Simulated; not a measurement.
Md XXIII, 79 electrons, occupied as [Xe] 4f14 5d10 6s1.

Calculated with a radial shooting solver on a logarithmic mesh with Libxc functionals: scalar-relativistic Kohn-Sham, r2SCAN, spin-polarised, spherical densities, finite nucleus; open shells are filled with parallel spins first (spin-orbit coupling, left out, can overturn this in heavy ions); meta-GGA in the generalised Kohn-Sham scheme; Fermi nuclear charge, rms radius 5.89 fm (estimated from 0.836 A^(1/3) + 0.57 fm).

Energy parts (eV):
part                       energy
total                  -964647.43
kinetic                1186405.43
electron-nucleus      -2447370.82
Hartree                 310998.74
exchange-correlation    -14680.78

Orbitals (lengths in bohr, moments of r in powers of bohr; r(90%) holds 90 % of the orbital's charge):
| orbital | occ. | eigenvalue (eV) | r(90%) |
|---|---|---|---|
| 1s up | 1 | -146892.2 | 0.0221 |
| 1s down | 1 | -146892.0 | 0.0221 |
| 2s up | 1 | -28968.50 | 0.0777 |
| 2s down | 1 | -28968.41 | 0.0777 |
| 2p up | 3 | -23276.81 | 0.0780 |
| 2p down | 3 | -23276.72 | 0.0780 |
| 3s up | 1 | -7934.933 | 0.188 |
| 3s down | 1 | -7934.821 | 0.188 |
| 3p up | 3 | -6383.354 | 0.201 |
| 3p down | 3 | -6383.241 | 0.201 |
| 3d up | 5 | -5224.888 | 0.190 |
| 3d down | 5 | -5224.771 | 0.190 |
| 4s up | 1 | -2514.281 | 0.391 |
| 4s down | 1 | -2514.024 | 0.391 |
| 4p up | 3 | -2006.649 | 0.431 |
| 4p down | 3 | -2006.373 | 0.431 |
| 4d up | 5 | -1562.048 | 0.455 |
| 4d down | 5 | -1561.745 | 0.454 |
| 4f up | 7 | -1117.917 | 0.454 |
| 4f down | 7 | -1117.637 | 0.454 |
| 5s up | 1 | -960.4345 | 0.765 |
| 5s down | 1 | -959.9889 | 0.765 |
| 5p up | 3 | -790.3599 | 0.856 |
| 5p down | 3 | -789.8628 | 0.855 |
| 5d up | 5 | -626.3452 | 0.956 |
| 5d down | 5 | -625.4644 | 0.952 |
| 6s up | 1 | -480.7254 | 1.36 |
| 6s down | 0 | -476.4179 | 1.36 |

The highest occupied level is 6s up at -480.73 eV. Spin moment in Bohr magnetons: 1. The density falls to 0.001 e/bohr^3 at r = 1.81 bohr. For comparison, the ionisation energy in NIST's Atomic Spectra Database is 486 eV (theoretical). In exact Kohn-Sham theory the highest level is minus the ionisation energy, but local and semilocal functionals leave it too shallow, through self-interaction and a potential that decays too fast; potentials with the right tail come closer. The electron density at the nucleus is 1.496e+07 e/bohr^3 (large components only).

The calculation behind this took 0.34 s of wall time on one thread (processor not recorded).
